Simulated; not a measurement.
Pr+, configuration [Xe] 4f3 6s1 (the NIST ground configuration). Method: Dirac Kohn-Sham, Wu-Cohen GGA, spin-unpolarised, spherical densities, point nucleus; open shells fill j = l - 1/2 first; computed with a radial shooting solver on a logarithmic mesh with Libxc functionals.

Normalised radial functions P(r) = r R(r) (large component), r in bohr:

r,4d3/2,5d3/2
0.001154,0.0000,0.0000
0.001835,0.0001,0.0000
0.002896,0.0002,0.0000
0.004568,0.0005,0.0001
0.007266,0.0016,0.0004
0.01146,0.0054,0.0013
0.01809,0.0173,0.0042
0.02877,0.0536,0.0129
0.04539,0.1480,0.0356
0.07161,0.3483,0.0835
0.1139,0.6351,0.1510
0.1797,0.7093,0.1635
0.2835,0.1077,0.0090
0.4509,-0.9646,-0.2352
0.7114,-1.2653,-0.1876
1.122,-0.6364,0.2279
1.785,-0.1213,0.5915
2.816,-0.0069,0.5763
4.443,-0.0001,0.3218
7.067,0.0000,0.0847
11.15,0.0000,0.0072

4d3/2: eigenvalue -118.07 eV, 1 radial node at r = 0.298 bohr, <r> = 0.722 bohr, 90 % of the charge inside 1.09 bohr. 5d3/2 (empty): eigenvalue -7.438 eV, 2 radial nodes at r = 0.288, 0.898 bohr, <r> = 2.86 bohr, 90 % of the charge inside 4.49 bohr.

Cost: the calculation behind this took 0.17 s on one thread (processor not recorded).
